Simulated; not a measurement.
`C[O][Ti]([OH])([O]C)[O]C` and `C[O][Ti]([O]C)([O]C)[O]C` differ in one atom or group.

PBE0-D4/def2-TZVP geometries, multiplicity 1. Each molecule was computed in one conformer, which needn't be the lowest.

Scalar relativity is left out up to krypton.

| property | `C[O][Ti]([OH])([O]C)[O]C` |
| --- | --- |
| HOMO energy (PBE0/def2-TZVPP) / eV | -7.70 |
| HOMO–LUMO gap (ωB97M-V/def2-TZVPP) / eV | 11.25 |
| HOMO–LUMO gap (PBE/def2-TZVPP) / eV | 4.45 |
| HOMO energy (ωB97M-V/def2-TZVPP) / eV | -10.06 |
| HOMO–LUMO gap (PBE0/def2-TZVPP) / eV | 6.95 |
| LUMO energy (B3LYP/def2-TZVPP) / eV | -1.04 |

Question: Give the same properties after the change, and the shifts. (Best estimate.)

Answer: Computed: 
```json
{"property": "HOMO energy (PBE0/def2-TZVPP) / eV", "`C[O][Ti]([O]C)([O]C)[O]C`": "-7.61", "shift": "0.09"}
{"property": "HOMO–LUMO gap (ωB97M-V/def2-TZVPP) / eV", "`C[O][Ti]([O]C)([O]C)[O]C`": "11.33", "shift": "0.08"}
{"property": "HOMO–LUMO gap (PBE/def2-TZVPP) / eV", "`C[O][Ti]([O]C)([O]C)[O]C`": "4.43", "shift": "-0.02"}
{"property": "HOMO energy (ωB97M-V/def2-TZVPP) / eV", "`C[O][Ti]([O]C)([O]C)[O]C`": "-9.97", "shift": "0.09"}
{"property": "HOMO–LUMO gap (PBE0/def2-TZVPP) / eV", "`C[O][Ti]([O]C)([O]C)[O]C`": "6.93", "shift": "-0.02"}
{"property": "LUMO energy (B3LYP/def2-TZVPP) / eV", "`C[O][Ti]([O]C)([O]C)[O]C`": "-0.95", "shift": "0.09"}
```

B3LYP here is the variant with VWN-RPA as its local correlation; programs differ in this.

Positive LUMOs are unbound, so they and the gaps depend on the basis.

Wall-clock times of runs on species here (18 to 21 atoms): PBE0-D4/def2-TZVPP single point (2 runs), 2.5 to 14 s each; B97M-V/def2-TZVPP single point (2 runs), 3.4 to 14 s each; wB97M-V/def2-TZVPP single point (2 runs), 4.7 to 24 s each; PBE0-D4/def2-TZVP relaxation (2 runs), 30 to 65 s each. They ran on one NVIDIA H100 GPU, with 4 to 5 threads of AMD EPYC 7R13. The hosts and some GPUs were shared, and the program was a development build.
